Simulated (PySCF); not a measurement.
Isomers C9H6O:

A. `C#Cc1ccccc1C=O`
B. `C#CC(=O)c1ccccc1`
C. SMILES C#Cc1ccc(C=O)cc1

Spectrum 1. 13C{1H} NMR (computed): δ 195.3 (CH), 139.8 (CH), 139.7 (C), 136.6 (CH), 133.2 (C), 93.1 (CH), 88.6 (C).

Spectrum 2. 13C{1H} NMR (computed): δ 180.7 (C), 141.7 (C), 140.4 (CH), 136.8 (CH), 133.9 (CH), 89.6 (CH), 84.4 (C).

Spectrum 3. 13C{1H} NMR (computed): δ 196.1 (CH), 141.5 (CH), 141.3 (C), 139.5 (CH), 134.6 (CH), 134.1 (CH), 131.5 (C), 96.4 (CH), 84.7 (C).

PySCF 2.14 calculation with geometry: GFN2-xTB and shielding tensors at PBE0/pcSseg-1 (GIAO); non-relativistic, one conformer, gas phase, equivalent nuclei averaged.

δ = σ(ref) − σ, references computed at the same level: 13C vs TMS. Shifts are as computed. Against solution values, carbons near 30 ppm lie about +3 ppm off and those near 130 ppm about +5 ppm. Of 1211 compounds with measured shifts, 218 miss one by over three times the rms of a fit or turn the order of signals round; such compounds aren't used in these exercises.

Task: Match each spectrum to its structure.

Result: 1–C, 2–B, 3–A.

- Spectrum 1 (C): 7 13C signals; δC 195.3 is an aldehyde carbonyl carbon; δC 139.8 is an aromatic CH.
- Spectrum 2 (B): 7 13C signals; δC 136.8 is an aromatic CH; δC 133.9 is an aromatic CH.
- Spectrum 3 (A): 9 13C signals; δC 196.1 is an aldehyde carbonyl carbon; δC 139.5 is an aromatic CH.

Timing: 3 timed runs behind this (PBE0/pcSseg-1 NMR shielding; inputs of 16 atoms) took 32 to 97 s of wall time each, on one thread of Arm Neoverse V1 (where recorded). Some hosts were shared with other jobs, which can slow a run.
